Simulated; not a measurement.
Harmonic frequencies (cm⁻¹) at PBE0-D4/def2-TZVP from the program: 59, 279, 739, 742, 794, 926, 930, 987, 1002, 1006, 1063, 1185, 1217, 1220, 1248, 1287, 1324, 1447, 1454, 1489, 3007, 3010, 3031, 3036, 3088, 3141, 3209.

Which molecule is it?
A. `C[O][In][NH2]`•
B. `C[O][Sb][F]`•
C. `[CH2][Al]([CH3])[CH3]`•
D. `[CH]1CCC1`•

D.

Wall times of runs on species here: PBE0-D4/def2-TZVP vibrational analysis (4 runs), 64 s to 2.1 min each. They ran on 4 threads of Arm Neoverse V1 or Arm Neoverse V2 (where recorded). Some shared hosts; development build.
